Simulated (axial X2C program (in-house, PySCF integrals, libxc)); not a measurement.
Basis sets for NhCl

Calculated with an in-house relativistic program for diatomic molecules, spin-free (one-electron X2C) or two-component (2c: spin–orbit coupling with atomic mean-field Coulomb and Gaunt terms, which also bring small scalar terms), in Dyall basis sets with cores contracted in-house; open shells are unrestricted.

| Hamiltonian | level | Dyall basis | state | Re (Å) | ωe (cm⁻¹) | De (eV) |
| --- | --- | --- | --- | --- | --- | --- |
| spin-free | HF | Nh v2z, Cl v2z | M_S = 0, Λ = 0 | 2.696 | 241.1 | 3.02 |
| spin-free | PBE0 | Nh v2z, Cl v2z | M_S = 0, Λ = 0 | 2.635 | 260.7 | 4.23 |
| 2c | HF | Nh v2z, Cl v2z | Ω = 0 | 2.594 | 258.9 | 0.87 |
| 2c | PBE0 | Nh v2z, Cl v2z | Ω = 0 | 2.574 | 267.2 | 2.45 |

In the other basis sets:

| Hamiltonian | level | Dyall basis | state | Re (Å) | ωe (cm⁻¹) | De (eV) |
| --- | --- | --- | --- | --- | --- | --- |
| spin-free | HF | Nh cv3z, Cl av3z | M_S = 0, Λ = 0 | 2.698 | 235.4 | 3.08 |
| spin-free | PBE0 | Nh cv3z, Cl av3z | M_S = 0, Λ = 0 | 2.635 | 255.1 | 4.28 |
| 2c | HF | Nh cv3z, Cl av3z | Ω = 0 | 2.585 | 253.9 | 0.90 |
| 2c | PBE0 | Nh cv3z, Cl av3z | Ω = 0 | 2.561 | 264.2 | 2.50 |

**Question.** How far does the basis move Re and ωe?

**Answer.** HF spin-free, Nh v2z, Cl v2z to Nh cv3z, Cl av3z: ΔRe 0.002 Å, Δωe -5.7 cm⁻¹; PBE0 spin-free, Nh v2z, Cl v2z to Nh cv3z, Cl av3z: ΔRe 0.000 Å, Δωe -5.6 cm⁻¹; HF 2c, Nh v2z, Cl v2z to Nh cv3z, Cl av3z: ΔRe -0.009 Å, Δωe -5.0 cm⁻¹; PBE0 2c, Nh v2z, Cl v2z to Nh cv3z, Cl av3z: ΔRe -0.013 Å, Δωe -3.0 cm⁻¹.

Each entry is the lowest single determinant of a limited PBE0 search at one distance. De goes to single-determinant-based atoms at the same level (for ions the charge split of lowest energy) and is withheld (n/a) where an atom does not fit its ground term or J level. Main or longest-lived isotopes. Some light 2c atoms are not at their ground J level, so De misses part of their lowering (0.04 eV or less). The functionals have no current term, which raises determinants with orbital currents.

Run times: 8 timed runs behind this (inputs of 2 atoms) took 1.8 to 8.7 s of wall time each (median 4.2 s), on one thread of Intel Xeon at 2.3 GHz. The hosts were shared with other jobs, which can slow a run.
